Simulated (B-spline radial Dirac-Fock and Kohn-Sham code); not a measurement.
## Form factor and incoherent scattering function of Hs⁶²⁺

System: the Hs⁶²⁺ ion, configuration [Kr] 4d10 (predicted ground configuration).

Input file task.json (cfg lists n, l and occupation; rrms is the nuclear radius in fm):

```json
{"items": [{
  "Z": 108,
  "q": 62,
  "cfg": [[1, 0, 2], [2, 0, 2], [2, 1, 6], [3, 0, 2], [3, 1, 6], [3, 2, 10], [4, 0, 2], [4, 1, 6], [4, 2, 10]],
  "A": 269,
  "rrms": 5.9666,
  "do": ["scatter"],
  "s": [0.0, 0.05, 0.1, 0.15, 0.2, 0.25, 0.3, 0.35, 0.4, 0.45, 0.5, 0.6, 0.7, 0.8, 0.9, 1.0, 1.1, 1.2, 1.4, 1.6, 1.8, 2.0, 2.5, 3.0, 3.5, 4.0, 5.0, 6.0],
  "pz": [0, 0.1, 0.2, 0.3, 0.4, 0.5, 0.6, 0.8, 1.0, 1.2, 1.4, 1.6, 1.8, 2.0, 2.5, 3.0, 4.0, 5.0, 7.0, 10.0, 15.0, 20.0, 30.0, 40.0, 60.0, 100.0],
  "hv_scatter": [2000, 5000, 8047.8, 17479.3, 50000, 100000, 200000, 500000]
}]}
```

Run with: `python xray_run.py task.json out`

Method: relativistic Hartree-Fock (Dirac-Fock) wave functions, averaged over the configuration. Computed with a radial atomic solver. f₀ is the Fourier transform of the spherical electron density, S the Waller-Hartree incoherent function, and s = sin θ/λ.

```csv
s (Å⁻¹),f₀,S
0,46.000,0.000
0.05,45.971,0.024
0.1,45.884,0.096
0.15,45.740,0.215
0.2,45.540,0.380
0.25,45.284,0.590
0.3,44.975,0.842
0.35,44.614,1.134
0.4,44.203,1.464
0.45,43.744,1.827
0.5,43.240,2.223
0.6,42.108,3.094
0.7,40.831,4.051
0.8,39.436,5.068
0.9,37.949,6.121
1,36.398,7.189
1.1,34.810,8.257
1.2,33.211,9.312
1.4,30.069,11.355
1.6,27.124,13.289
1.8,24.480,15.119
2,22.189,16.859
2.5,17.973,20.853
3,15.356,24.257
3.5,13.509,26.991
4,11.913,29.150
5,9.027,32.399
6,6.897,34.868
```

f₀ starts at the number of electrons, 46, and has fallen to half at s ≈ 1.93 Å⁻¹. The sum of ⟨r²⟩ over the electrons is 1.572 bohr².
